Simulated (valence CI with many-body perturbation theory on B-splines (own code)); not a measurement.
# Mt LXXXVIII: calculated level list

Calculated by configuration interaction combined with many-body perturbation theory (CI+MBPT): four valence electrons over a frozen Dirac-Fock core [Ar], a basis of 7 s, 7 p, 8 d, 6 f, 4 g, 1 h functions for each j, with the one-electron correlation potential Σ1, the two-electron term Σ2, the three-electron term Σ3, Breit, model QED; selected CI, second order for the rest, scaled by the run's own slope (own B-spline code, finite nucleus).

No measured spectrum was set against this ion. As an estimate, large intervals hold to a few tenths of a per cent, small ones and those within an open d or f shell to about a per cent. Excitations out of the core, of the other parity, are not computed and may begin above about 411 eV (a cautious bound); beyond it only levels of the ground parity were kept, without lifetimes. Only levels of the ground parity were solved; by the run's estimate the other parity begins above the list, which can be wrong where configurations are misplaced.

Levels 1 to 5 of 5, with energies above the lowest level, (3d3/2^4) J=0. "Leading %" is the weight of the configuration and term that name the level; weights of strongly mixed levels are sums over their largest components and can fall short. In the jj column 3d3/2^4 stands for four electrons in 3d with j = 3/2.

```
No.  Configuration  Term  J  E (Ry)  Leading %      g  Second component             Leading jj
  1            3d4    3P  0   0.000         62              21 % 3d4 5D        3d3/2^4 (100 %)
  2            3d4    5D  1  31.658         50  1.475       50 % 3d4 3P  3d3/2^3 3d5/2 (100 %)
  3            3d4    1G  4  32.776         28  1.025       27 % 3d4 3F  3d3/2^3 3d5/2 (100 %)
  4            3d4    1D  2  33.552         23  1.142       21 % 3d4 3D  3d3/2^3 3d5/2 (100 %)
  5            3d4    3F  3  33.875         33  1.061       20 % 3d4 3G  3d3/2^3 3d5/2 (100 %)
```

The ionisation energy to 3d3 2D_3/2 of the next ion comes out as 13203 eV (NIST: 13200 ± 250 eV (theoretical)). All 5 levels together are meant to be complete up to 30.182 Ry.

Timing: the calculation behind this needed 17 s on one thread of Intel Xeon at 2.3 GHz. The host was shared with other jobs, which can slow a run.
